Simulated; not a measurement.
Results of a calculation; reference values are marked as such.
Correlation energies from several functionals, in hartree. Species: Cd [Kr] 4d10 5s2; Mn2+ [Ar] 3d5; Ne [Ne]. Level of theory: non-relativistic Kohn-Sham, exchange-only PBE, spin-polarised, spherical densities, point nucleus (a radial shooting solver on a logarithmic mesh with Libxc functionals). Every spin shell is full or empty, so the densities are truly spherical. Functionals are evaluated on that one density, not self-consistently.

functional	Cd	Mn2+	Ne
PW92	-4.5483	-1.9745	-0.73923
VWN5	-4.5681	-1.9845	-0.74279
PZ	-4.5465	-1.9632	-0.73661
Wigner	-2.5589	-1.1251	-0.51443
Chachiyo	-4.4872	-1.9363	-0.72372
PBEsol	-2.8677	-1.1555	-0.40707
LYP	-2.4232	-1.0325	-0.38267
P86	-2.8724	-1.1347	-0.38400
PW91	-2.7345	-1.0965	-0.37703
AM05	-4.2325	-1.8118	-0.66418
OP (B88)	-2.3482	-0.99629	-0.37649
TPSS	-2.5342	-1.0068	-0.34903
revTPSS	-2.5669	-1.0241	-0.35994
r2SCAN	-2.5530	-1.0077	-0.34578
Tao-Mo	-2.4444	-0.94600	-0.30986

Timing: 3 timed runs behind this took 0.2 to 0.41 s of wall time each, on one thread (processor not recorded).
